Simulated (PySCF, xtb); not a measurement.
Al(Me)(PH2)2 (CH₇AlP₂), SMILES [CH3][Al]([PH2])[PH2]. The values are those of a single conformer.

Harmonic wavenumbers (cm⁻¹) from GFN2-xTB (xtb) at its own minimum, in rising order: 23, 56, 73, 93, 101, 148, 334, 429, 451, 456, 467, 497, 552, 566, 642, 1122, 1123, 1300, 1446, 1452, 2153, 2171, 2221, 2254, 2908, 2915, 2923.

Task: What does ωB97X-D3(BJ)/def2-SVP (PySCF) give at its own minimum? (An estimate is asked for; the answer gives what the named calculation found.)

Result: 30, 97, 105, 138, 139, 152, 351, 460, 485, 510, 561, 618, 643, 699, 718, 1101, 1111, 1231, 1431, 1436, 2441, 2443, 2455, 2458, 3051, 3142, 3162. Paired by order, the mean absolute difference is 95 cm⁻¹ and the zero-point energies are 41.3 and 44.6 kcal/mol.
